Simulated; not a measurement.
Fl, configuration [Rn] 5f14 6d10 7s2 7p2 (a chosen configuration; the ground configuration is not known).

Calculated with a radial shooting solver on a logarithmic mesh with Libxc functionals: Dirac Kohn-Sham, BLYP, spin-unpolarised, spherical densities, point nucleus; open shells fill j = l - 1/2 first.

Energy parts (hartree):
| part | energy |
|---|---|
| total | -49963.6575 |
| kinetic | 75276.4404 |
| electron-nucleus | -142145.5422 |
| Hartree | 17641.5869 |
| exchange-correlation | -736.1426 |

Orbitals (lengths in bohr, moments of r in powers of bohr; r(max) is where P^2 peaks; r(90%) holds 90 % of the orbital's charge):
[
 {"orbital": "1s1/2", "occ.": "2", "eigenvalue (hartree)": "-7459.685", "r(max)": "0.004909", "<r^4>": "5.371e-08", "r(90%)": "0.0180"},
 {"orbital": "2s1/2", "occ.": "2", "eigenvalue (hartree)": "-1530.263", "r(max)": "0.03308", "<r^4>": "6.358e-06", "r(90%)": "0.0626"},
 {"orbital": "2p1/2", "occ.": "2", "eigenvalue (hartree)": "-1481.613", "r(max)": "0.02135", "<r^4>": "3.331e-06", "r(90%)": "0.0527"},
 {"orbital": "2p3/2", "occ.": "4", "eigenvalue (hartree)": "-1036.576", "r(max)": "0.03385", "<r^4>": "0.00001082", "r(90%)": "0.0713"},
 {"orbital": "3s1/2", "occ.": "2", "eigenvalue (hartree)": "-411.2412", "r(max)": "0.09591", "<r^4>": "0.0002323", "r(90%)": "0.153"},
 {"orbital": "3p1/2", "occ.": "2", "eigenvalue (hartree)": "-390.0300", "r(max)": "0.08735", "<r^4>": "0.0001888", "r(90%)": "0.146"},
 {"orbital": "3p3/2", "occ.": "4", "eigenvalue (hartree)": "-281.9694", "r(max)": "0.1115", "<r^4>": "0.0004406", "r(90%)": "0.180"},
 {"orbital": "3d3/2", "occ.": "4", "eigenvalue (hartree)": "-253.0739", "r(max)": "0.08413", "<r^4>": "0.0002638", "r(90%)": "0.159"},
 {"orbital": "3d5/2", "occ.": "6", "eigenvalue (hartree)": "-235.2319", "r(max)": "0.08991", "<r^4>": "0.0003248", "r(90%)": "0.167"},
 {"orbital": "4s1/2", "occ.": "2", "eigenvalue (hartree)": "-118.4368", "r(max)": "0.2129", "<r^4>": "0.004369", "r(90%)": "0.317"},
 {"orbital": "4p1/2", "occ.": "2", "eigenvalue (hartree)": "-108.5093", "r(max)": "0.2078", "<r^4>": "0.004239", "r(90%)": "0.315"},
 {"orbital": "4p3/2", "occ.": "4", "eigenvalue (hartree)": "-77.53922", "r(max)": "0.2518", "<r^4>": "0.008751", "r(90%)": "0.377"},
 {"orbital": "4d3/2", "occ.": "4", "eigenvalue (hartree)": "-63.43155", "r(max)": "0.2378", "<r^4>": "0.008227", "r(90%)": "0.373"},
 {"orbital": "4d5/2", "occ.": "6", "eigenvalue (hartree)": "-58.58361", "r(max)": "0.2489", "<r^4>": "0.009741", "r(90%)": "0.389"},
 {"orbital": "4f5/2", "occ.": "6", "eigenvalue (hartree)": "-40.09310", "r(max)": "0.2028", "<r^4>": "0.007852", "r(90%)": "0.370"},
 {"orbital": "4f7/2", "occ.": "8", "eigenvalue (hartree)": "-38.65858", "r(max)": "0.2075", "<r^4>": "0.008491", "r(90%)": "0.377"},
 {"orbital": "5s1/2", "occ.": "2", "eigenvalue (hartree)": "-31.24742", "r(max)": "0.4235", "<r^4>": "0.06256", "r(90%)": "0.613"},
 {"orbital": "5p1/2", "occ.": "2", "eigenvalue (hartree)": "-26.87825", "r(max)": "0.4281", "<r^4>": "0.06863", "r(90%)": "0.628"},
 {"orbital": "5p3/2", "occ.": "4", "eigenvalue (hartree)": "-17.89426", "r(max)": "0.5101", "<r^4>": "0.1400", "r(90%)": "0.750"},
 {"orbital": "5d3/2", "occ.": "4", "eigenvalue (hartree)": "-11.91980", "r(max)": "0.5256", "<r^4>": "0.1821", "r(90%)": "0.804"},
 {"orbital": "5d5/2", "occ.": "6", "eigenvalue (hartree)": "-10.67809", "r(max)": "0.5481", "<r^4>": "0.2174", "r(90%)": "0.840"},
 {"orbital": "5f5/2", "occ.": "6", "eigenvalue (hartree)": "-3.59381", "r(max)": "0.5843", "<r^4>": "0.4364", "r(90%)": "1.00"},
 {"orbital": "5f7/2", "occ.": "8", "eigenvalue (hartree)": "-3.32332", "r(max)": "0.5964", "<r^4>": "0.4812", "r(90%)": "1.02"},
 {"orbital": "6s1/2", "occ.": "2", "eigenvalue (hartree)": "-5.88790", "r(max)": "0.8332", "<r^4>": "1.041", "r(90%)": "1.24"},
 {"orbital": "6p1/2", "occ.": "2", "eigenvalue (hartree)": "-4.30109", "r(max)": "0.8743", "<r^4>": "1.381", "r(90%)": "1.33"},
 {"orbital": "6p3/2", "occ.": "4", "eigenvalue (hartree)": "-2.34968", "r(max)": "1.067", "<r^4>": "3.385", "r(90%)": "1.66"},
 {"orbital": "6d3/2", "occ.": "4", "eigenvalue (hartree)": "-0.61535", "r(max)": "1.258", "<r^4>": "11.26", "r(90%)": "2.24"},
 {"orbital": "6d5/2", "occ.": "6", "eigenvalue (hartree)": "-0.45911", "r(max)": "1.336", "<r^4>": "16.20", "r(90%)": "2.44"},
 {"orbital": "7s1/2", "occ.": "2", "eigenvalue (hartree)": "-0.48980", "r(max)": "1.893", "<r^4>": "46.86", "r(90%)": "3.21"},
 {"orbital": "7p1/2", "occ.": "2", "eigenvalue (hartree)": "-0.17810", "r(max)": "2.255", "<r^4>": "156.6", "r(90%)": "4.34"},
 {"orbital": "7p3/2", "occ.": "0", "eigenvalue (hartree)": "-0.05175", "r(max)": "3.337", "<r^4>": "1138", "r(90%)": "7.08"}
]

The highest occupied level is 7p1/2 at -4.846 eV. The density falls to 0.001 e/bohr^3 at r = 4.48 bohr.

Run on one thread of a shared host, so times are rough (Arm Neoverse V2): 0.23 s of CPU time, 0.23 s wall, 15 iterations on 2728 mesh points.
